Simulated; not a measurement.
`[AlH2][NH][AlH2]` + `B[S][Al]([F])[F]` → `[F][Al]([F])[S][AlH2]` + `B[NH][AlH2]` at 400 K and 1 bar (redistribution).

Computed with an electronic-structure code on PBE0-D4/def2-TZVP structures; ΔE is electronic, products minus reactants. CCSD(T)/CBS is the MP2 limit (def2-TZVPP, def2-QZVPP) plus CCSD(T) − MP2 in def2-TZVPP, frozen cores. One conformer a species, not always the lowest. Close contacts that the SMILES don't draw, and that count in the energies: H···Al 1.92 Å in `B[S][Al]([F])[F]`; Al···F 1.99 Å in `[F][Al]([F])[S][AlH2]`.

```csv
species,CCSD(T)/CBS energy (Eh),H − E (kJ/mol),S (J/(mol·K))
`[AlH2][NH][AlH2]`,-541.78272,141.1,336.1
`B[S][Al]([F])[F]`,-865.59097,105.6,364.6
`[F][Al]([F])[S][AlH2]`,-1082.83856,91.2,381.2
`B[NH][AlH2]`,-324.56557,160.0,314.9
```

H − E and S are ideal-gas, rigid-rotor, harmonic terms from PBE0-D4/def2-TZVP, for one conformer and one mirror image of each species. 1 Eh = 2625.50 kJ/mol, R = 8.31446 J/(mol·K).

**Question.** By hand: ΔE, ΔH, ΔS and ΔG.

**Answer.** ΔE = (-1082.83856) + (-324.56557) − (-541.78272) − (-865.59097) = -0.03044 Eh = -79.9 kJ/mol. Δ(H − E) = 91.2 + 160.0 − 141.1 − 105.6 = 4.5, so ΔH = -75.4 kJ/mol. ΔS = 381.2 + 314.9 − 336.1 − 364.6 = -4.6 J/(mol·K). ΔG = -75.4 − 400 × (-4.6)/1000 = -73.6 kJ/mol.

**Question.** By hand: the equilibrium constant, and the temperature at which ΔG would vanish if ΔH and ΔS stayed fixed.

**Answer.** log₁₀ K = −ΔG/(RT ln 10) = 9.6. ΔG = 0 at ΔH/ΔS = 16391 K, far beyond where these terms or the molecules hold.

The number of gas molecules stays the same, so ΔS is small and ΔH decides. A doubt of 5 kJ/mol in ΔE shifts log₁₀ K by 0.7 here. Other conformers and mirror images would add mixing entropy, several J/(mol·K) or more a flexible species. These are equilibria of isolated gas molecules and say nothing of rates. Largest T1 diagnostic: 0.015 (customary marks: 0.02 for closed shells, 0.045 for open ones).

Wall times of runs on species here (7 to 8 atoms): PBE0-D4/def2-TZVPP single point (4 runs), 1.6 to 4.7 s each; MP2/def2-QZVPP single point (4 runs), 8.5 to 22 s each; PBE0-D4/def2-TZVP relaxation (4 runs), 9.5 to 48 s each; CCSD(T)/def2-TZVPP single point (4 runs), 14 s to 2 min each; PBE0-D4/def2-TZVP vibrational analysis (4 runs), 48 s to 2.5 min each. They ran on 2 threads of various Arm Neoverse and Intel Xeon processors. The hosts were shared, and the program was a development build.
